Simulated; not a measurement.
A geometry relaxed with PBE0-D3(BJ)/def2-TZVP, charge 0, multiplicity 3:

```xyz
4

C      0.5525     0.2758    -0.2387
O     -0.6646     0.2921     0.2863
H      1.3879    -0.2998     0.1636
H     -1.2758    -0.2682    -0.2112
```

### Question
Write the SMILES and the bond lengths and angles.

### Answer
`[CH]O`
Bonds (Å): C1–O2 1.326, C1–H3 1.091, O2–H4 0.967. Angles (°): O2–C1–H3 124.3, C1–O2–H4 111.7.
